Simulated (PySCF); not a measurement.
CH₃FMg (SMILES [CH3][Mg][F]), singlet, at a GFN2-xTB geometry (which bends C–Mg–F strongly, whereas the true molecule is close to linear there).

Here is a job for PySCF.
```python
from pyscf import gto, scf, dft

mol = gto.M(
    atom='''
Mg    0.46587341    0.32274164   -0.19048971
F    -0.94760090    0.92681571   -0.96322596
C     0.34390826   -1.26589669    1.14315484
H     0.24858946   -2.18360643    0.57209840
H    -0.56644892   -1.10073876    1.71047343
H     1.19233721   -1.33451579    1.81340918
''',
    basis='aug-cc-pvdz',
    verbose=4,
    max_memory=1800,
)

mf = dft.RKS(mol)
mf.xc = 'b3lyp'
mf = mf.density_fit(auxbasis='def2-universal-jkfit')
mf.kernel()
```

Problem. What does this run give for the dipole moment, Mulliken (on the basis functions themselves) charges in atom order, nuclear repulsion energy?

Solution. 
| Item | Value |
|---|---|
| dipole moment | 4.34 D |
| Mulliken (on the basis functions themselves) charges in atom order | Mg1 1.30, F2 -0.77, C3 0.52, H4 -0.33, H5 -0.31, H6 -0.40 |
| nuclear repulsion energy | 80.9528 Eh |

The positive carbon and negative hydrogens are an artefact of Mulliken's partition with diffuse functions: carbon bound to magnesium is really the negative end of the bond. The dipole moment belongs to this bent geometry.
